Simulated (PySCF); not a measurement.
Isomers C9H8:

A. 1-phenyl-1-propyne (c1(C#CC)ccccc1)
B. SMILES C#C/C(C)=C\C#CC=C
C. `C1=Cc2ccccc2C1`

Spectrum 1. 1H NMR (300 MHz, computed): δ 7.77 (d, 1H), 7.74 (m, 1H), 7.58 (m, 1H), 7.47 (m, 1H), 7.18 (d, 1H), 6.77 (m, 1H), 3.54 (m, 2H). 13C{1H} NMR (computed): δ 150.3 (C), 149.9 (C), 141.9 (CH), 140.2 (CH), 131.7 (CH), 129.9 (CH), 129.2 (CH), 126.3 (CH), 42.9 (CH2).

Spectrum 2. 1H NMR (300 MHz, computed): δ 7.74 (m, 2H), 7.57 (m, 2H), 7.51 (m, 1H), 2.28 (s, 3H). 13C{1H} NMR (computed): δ 138.6 (CH), 133.6 (CH), 132.6 (CH), 129.0 (C), 96.0 (C), 87.5 (C), 5.8 (CH3).

Spectrum 3. 1H NMR (300 MHz, computed): δ 6.36 (m, 1H), 6.23 (s, 1H), 6.05 (m, 1H), 5.85 (m, 1H), 3.29 (s, 1H), 2.08 (s, 3H). 13C{1H} NMR (computed): δ 138.1 (C), 136.1 (CH2), 125.7 (CH), 125.1 (CH), 106.4 (C), 99.5 (C), 97.7 (CH), 87.6 (C), 26.8 (CH3).

Non-relativistic Hamiltonian, equivalent nuclei averaged, one conformer, in vacuum. Geometry: GFN2-xTB; σ from GIAO-PBE0/pcSseg-1; PySCF 2.14.

References, each an isolated molecule treated in the same way: 1H (31.72 ppm), 13C (186.93 ppm) against TMS. Where no couplings were computed, multiplicities follow the n + 1 count of equivalent neighbours, and m marks all less simple cases (inequivalent or close neighbours, rings, F or P nearby). Shifts are as computed. Against solution values, carbons near 30 ppm lie about +3 ppm off and those near 130 ppm about +5 ppm. Of 1211 compounds with measured shifts, 218 miss one by over three times the rms of a fit or turn the order of signals round; such compounds aren't used in these exercises.

Problem. Match each spectrum to its structure.

Solution. 1–C, 2–A, 3–B.

- Spectrum 1 (C): 9 13C signals; δC 141.9 is an alkene CH; δC 140.2 is an alkene CH.
- Spectrum 2 (A): 7 13C signals; δC 138.6 is an aromatic CH; δC 133.6 is an aromatic CH.
- Spectrum 3 (B): 9 13C signals; δC 138.1 is a fully substituted alkene carbon; δC 136.1 is a terminal =CH2 carbon.

Cost: 3 timed runs behind this (PBE0/pcSseg-1 NMR shielding; inputs of 17 atoms) took 22 to 97 s of wall time each, on one thread of Intel Xeon at 2.5 GHz (where recorded). Some hosts were shared, so the times are rough.
